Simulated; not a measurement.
A set of 12 reactions (group exchange), with CCSD(T)/CBS values in kJ/mol:

```json
{"reaction": "`BNBNC` + `C[SiH2][GaH2]` → `[BH2][GaH][SiH2]C` + `CNBN`", "ΔE": "127.3"}
{"reaction": "`BCl` + `CC/C=C(\\F)Cl` → `B/C=C(\\F)Cl` + `CCCl`", "ΔE": "84.3"}
{"reaction": "`BC(C)(C)Cl` + `C=O` → `BC=O` + `CC(C)Cl`", "ΔE": "23.0"}
{"reaction": "`B[AsH2]` + `[SiH3]Cl` → `B[SiH2]Cl` + `[AsH3]`", "ΔE": "46.6"}
{"reaction": "`N=C(N)[SiH3]` + `CC` → `CCC(=N)N` + SiH₄", "ΔE": "-0.9"}
{"reaction": "`OB(O[SiH3])O[SiH3]` + `CC(=O)Cl` → `OB(Cl)O[SiH3]` + `CC(=O)O[SiH3]`", "ΔE": "-3.0"}
{"reaction": "`[F][Sn]([F])([Cl])[Br]` + CH₄ → `[CH3][Sn]([F])([F])[Br]` + HCl", "ΔE": "69.2"}
{"reaction": "`CNBS` + `C[SiH3]` → `C[SiH2]BS` + CH₃NH₂", "ΔE": "132.9"}
{"reaction": "`[I][Al]([I])[I]` + CH₄ → `[CH3][Al]([I])[I]` + HI", "ΔE": "149.6"}
{"reaction": "`C[SiH2]B[SiH3]` + SiH₄ → `[SiH3]B[SiH2][SiH3]` + CH₄", "ΔE": "-21.4"}
{"reaction": "`[SnH3][I]` + `C=N` → `N=[CH][SnH3]` + HI", "ΔE": "144.7"}
{"reaction": "`COC(N)[SiH3]` + `C=CS` → `C=C([SiH3])S` + `COCN`", "ΔE": "-32.8"}
```

Calculated with an electronic-structure code (gas phase, PBE0-D4/def2-TZVP geometries, no zero-point term in ΔE). CBS: MP2 limit from def2 TZ/QZ plus the TZ coupled-cluster correction, frozen cores. This one scheme is used for every species. Double bonds are as drawn, so ΔE can hold a change between cis and trans. DFT in def2-TZVPP. B3LYP here is the variant with VWN-RPA as its local correlation; programs differ in this. Elements past krypton have def2 core potentials. For As, Br, Ga, I, Sn outer-core shells are correlated without core-valence functions, which leaves a few kJ/mol of doubt a bond. Scalar relativity is left out up to krypton. One conformer a species, not always the lowest. Close contacts that the SMILES don't draw, and that count in the energies: Cl···B 2.09 Å in `BC(C)(C)Cl`.

(1) Give the mean, mean absolute and largest difference (level minus CCSD(T)/CBS, kJ/mol) for: r2SCAN-D4, PBE0-D4, B3LYP-D4, ωB97M-V, PBE, r2SCAN, PBE0, HF/def2-TZVPP, MP2/def2-TZVPP, SCS-MP2/def2-TZVPP, CCSD/def2-TZVPP, HF/def2-QZVPP, MP2/CBS(def2), CCSD/CBS(def2). (Estimate.)

The largest T1 diagnostic in the set is 0.021, for `BC=O` (customary mark 0.02).

CCSD(T)/CBS is a level of theory with its own doubt, and the functionals carry their triple-zeta basis error, so these figures describe this set and don't rank the functionals.

Answers

(1) The program gave:
```json
{"level": "r2SCAN-D4", "mean": "-1.2", "mean absolute": "3.6", "largest": "-9.3"}
{"level": "PBE0-D4", "mean": "-2.0", "mean absolute": "3.4", "largest": "-10.6"}
{"level": "B3LYP-D4", "mean": "-0.2", "mean absolute": "4.7", "largest": "-8.3"}
{"level": "ωB97M-V", "mean": "-0.1", "mean absolute": "4.2", "largest": "-8.8"}
{"level": "PBE", "mean": "-4.4", "mean absolute": "6.7", "largest": "-13.8"}
{"level": "r2SCAN", "mean": "-1.3", "mean absolute": "3.8", "largest": "-9.9"}
{"level": "PBE0", "mean": "-2.5", "mean absolute": "3.6", "largest": "-8.5"}
{"level": "HF/def2-TZVPP", "mean": "2.8", "mean absolute": "8.8", "largest": "16.9"}
{"level": "MP2/def2-TZVPP", "mean": "1.7", "mean absolute": "4.7", "largest": "8.1"}
{"level": "SCS-MP2/def2-TZVPP", "mean": "1.1", "mean absolute": "3.5", "largest": "8.4"}
{"level": "CCSD/def2-TZVPP", "mean": "-1.7", "mean absolute": "3.8", "largest": "-10.7"}
{"level": "HF/def2-QZVPP", "mean": "3.3", "mean absolute": "9.1", "largest": "17.7"}
{"level": "MP2/CBS(def2)", "mean": "3.5", "mean absolute": "4.1", "largest": "11.4"}
{"level": "CCSD/CBS(def2)", "mean": "0.1", "mean absolute": "1.5", "largest": "3.1"}
```

Wall times of runs on species here (2 to 14 atoms): PBE0-D4/def2-TZVPP single point (44 runs), 0.2 to 6 s each on 2 to 4 threads, plus one NVIDIA H100 GPU for one of the runs; r2SCAN-D4/def2-TZVPP single point (44 runs), 0.6 to 10 s each on 2 to 4 threads, plus one NVIDIA H100 GPU for one of the runs; wB97M-V/def2-TZVPP single point (44 runs), 0.8 to 23 s each on 2 to 4 threads, plus one NVIDIA H100 GPU for one of the runs; CCSD(T)/def2-QZVPP single point (12 runs), 0.95 s to 5.6 min each on 2 to 4 threads, plus one NVIDIA H100 GPU for one of the runs; MP2/def2-QZVPP single point (31 runs), 4.3 to 41 s each on 2 to 4 threads, plus one NVIDIA H100 GPU for one of the runs; PBE0-D4/def2-TZVP vibrational analysis (36 runs), 1.5 s to 4.4 min each on 2 to 4 threads. They ran on various AMD EPYC, Arm Neoverse and Intel Xeon processors (where recorded). Some hosts and some GPUs were shared, and the program was a development build.
